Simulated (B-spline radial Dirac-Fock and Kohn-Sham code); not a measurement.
## X-ray scattering factor of No³⁵⁺

System: nobelium as No³⁵⁺, configuration [Kr] 4d10 4f14 5s2 5p5.

Calculated with a radial finite-basis atomic code, using configuration-average Dirac-Fock orbitals. f₀ is the Fourier transform of the spherical electron density, S the Waller-Hartree incoherent function, and s = sin θ/λ.

| s (Å⁻¹) | f₀ | S |
| --- | --- | --- |
| 0 | 67.000 | 0.000 |
| 0.1 | 66.577 | 0.361 |
| 0.12 | 66.392 | 0.517 |
| 0.14 | 66.175 | 0.700 |
| 0.16 | 65.926 | 0.907 |
| 0.19 | 65.495 | 1.263 |
| 0.22 | 64.997 | 1.668 |
| 0.26 | 64.234 | 2.277 |
| 0.3 | 63.364 | 2.956 |
| 0.35 | 62.142 | 3.882 |
| 0.41 | 60.501 | 5.080 |
| 0.48 | 58.392 | 6.555 |
| 0.56 | 55.793 | 8.294 |
| 0.66 | 52.378 | 10.485 |
| 0.77 | 48.565 | 12.862 |
| 0.91 | 43.852 | 15.782 |
| 1.06 | 39.183 | 18.718 |
| 1.25 | 34.002 | 22.081 |
| 1.46 | 29.238 | 25.341 |
| 1.71 | 24.719 | 28.760 |
| 2 | 20.753 | 32.333 |
| 2.35 | 17.396 | 36.271 |
| 2.75 | 14.911 | 40.349 |

f₀ starts at the number of electrons, 67, and has fallen to half at s ≈ 1.27 Å⁻¹. The sum of ⟨r²⟩ over the electrons is 5.777 bohr².
